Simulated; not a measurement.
Species: a nucleus of charge 91.9 with 90 electrons. Configuration: [Rn] 5f4.

Method: scalar-relativistic Kohn-Sham, PBE, spin-unpolarised, spherical densities, point nucleus; computed with a radial shooting solver on a logarithmic mesh with Libxc functionals.

Energy parts (eV):
| part | energy |
|---|---|
| total | -759210.57 |
| kinetic | 893714.98 |
| electron-nucleus | -1921989.81 |
| Hartree | 281877.88 |
| exchange-correlation | -12813.62 |

Orbitals (lengths in bohr, moments of r in powers of bohr):
| orbital | occ. | eigenvalue (eV) | <r^4> |
|---|---|---|---|
| 1s | 2 | -115810.4 | 1.962e-07 |
| 2s | 2 | -21650.48 | 0.00002691 |
| 2p | 6 | -17981.71 | 0.00002454 |
| 3s | 2 | -5469.630 | 0.0009498 |
| 3p | 6 | -4451.481 | 0.001135 |
| 3d | 10 | -3570.079 | 0.0008761 |
| 4s | 2 | -1398.353 | 0.01923 |
| 4p | 6 | -1065.959 | 0.02676 |
| 4d | 10 | -731.9488 | 0.03369 |
| 4f | 14 | -377.6994 | 0.03910 |
| 5s | 2 | -316.1021 | 0.3498 |
| 5p | 6 | -213.6663 | 0.5808 |
| 5d | 10 | -106.1046 | 1.223 |
| 6s | 2 | -56.7631 | 8.853 |
| 6p | 6 | -32.9236 | 21.96 |
| 5f | 4 | -12.1617 | 23.42 |

The highest occupied level is 5f at -12.162 eV. Summed over all electrons, <r^2> = 59.27 bohr^2, which gives a Langevin (diamagnetic) susceptibility term of -46.9 x 10^-6 cm^3/mol.

Cost: the run behind this took 0.22 s on one thread (processor not recorded).
